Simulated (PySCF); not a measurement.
## Correlation energy of Ir⁺ (iridium, charge +1)

[Xe] 4f14 5d6 6s1 7s1, high-spin 7D determinant (an excited configuration). Calculation: PySCF 2.14, in x2c-TZVPPall with one added diffuse shell each of s, p, d, f type (12s8p8d4f1g, 113 functions); the spin-free X2C one-electron Hamiltonian (Gaussian nucleus). Frozen: [Xe] 4f14; 8 electrons correlated.

```
  level  correlation energy (mhartree)
   CCSD                        -131.14
    (T)                          -3.19
CCSD(T)                        -134.33
```

Diagnostics: T1 = 0.011, D1 = 0.0419, largest double amplitude 0.040.

Spin-orbit coupling, absent here, splits the open shell strongly. The outer electron is Rydberg-like, and this basis confines it to a smaller radius and binds it less than a complete one would.

Cost of the coupled-cluster step: roughly 27 core-seconds, for 8 correlated electrons.

Iterations:

```
CC2 = 0
CCSD nocc = (np.int64(7), np.int64(1)), nmo = (79, 79)
frozen orbitals [[0, 1, 2, 3, 4, 5, 6, 7, 8, 9, 10, 11, 12, 13, 14, 15, 16, 17, 18, 19, 20, 21, 22, 23, 24, 25, 26, 27, 28, 29, 30, 31, 32, 33], [0, 1, 2, 3, 4, 5, 6, 7, 8, 9, 10, 11, 12, 13, 14, 15, 16, 17, 18, 19, 20, 21, 22, 23, 24, 25, 26, 27, 28, 29, 30, 31, 32, 33]]
max_cycle = 100
direct = 0
conv_tol = 1e-08
conv_tol_normt = 1e-06
diis_space = 8
diis_start_cycle = 0
Init t2, MP2 energy = -0.124780238273625
Init E_corr(UCCSD) = -0.124780238273675
cycle = 1  E_corr(UCCSD) = -0.129698355869957  dE = -0.0049181176  norm(t1,t2) = 0.031994
cycle = 2  E_corr(UCCSD) = -0.130611820253629  dE = -0.000913464384  norm(t1,t2) = 0.0140454
cycle = 3  E_corr(UCCSD) = -0.131171236450114  dE = -0.000559416196  norm(t1,t2) = 0.00707303
cycle = 4  E_corr(UCCSD) = -0.131111046712078  dE = 6.0189738e-05  norm(t1,t2) = 0.00173553
cycle = 5  E_corr(UCCSD) = -0.131138882526264  dE = -2.78358142e-05  norm(t1,t2) = 0.00117836
cycle = 6  E_corr(UCCSD) = -0.131144156155775  dE = -5.27362951e-06  norm(t1,t2) = 0.000444982
cycle = 7  E_corr(UCCSD) = -0.131142460112258  dE = 1.69604352e-06  norm(t1,t2) = 0.00018319
cycle = 8  E_corr(UCCSD) = -0.131142453551594  dE = 6.5606636e-09  norm(t1,t2) = 0.000203781
cycle = 9  E_corr(UCCSD) = -0.131142985647614  dE = -5.3209602e-07  norm(t1,t2) = 0.000119085
cycle = 10  E_corr(UCCSD) = -0.131142839989025  dE = 1.45658589e-07  norm(t1,t2) = 2.90151e-05
cycle = 11  E_corr(UCCSD) = -0.131142715536724  dE = 1.24452301e-07  norm(t1,t2) = 1.65349e-05
cycle = 12  E_corr(UCCSD) = -0.131142804220318  dE = -8.86835937e-08  norm(t1,t2) = 9.66981e-06
cycle = 13  E_corr(UCCSD) = -0.131142833962273  dE = -2.9741955e-08  norm(t1,t2) = 1.31982e-05
cycle = 14  E_corr(UCCSD) = -0.131142874521339  dE = -4.05590658e-08  norm(t1,t2) = 3.26616e-06
cycle = 15  E_corr(UCCSD) = -0.131142861444277  dE = 1.30770615e-08  norm(t1,t2) = 1.68761e-06
cycle = 16  E_corr(UCCSD) = -0.131142848817538  dE = 1.26267395e-08  norm(t1,t2) = 8.88378e-07
cycle = 17  E_corr(UCCSD) = -0.13114284925973  dE = -4.42192283e-10  norm(t1,t2) = 6.79756e-07
UCCSD converged
E(UCCSD) = -17823.41371641461  E_corr = -0.13114284925973
UCCSD(T) correction = -0.00319414134210019
```
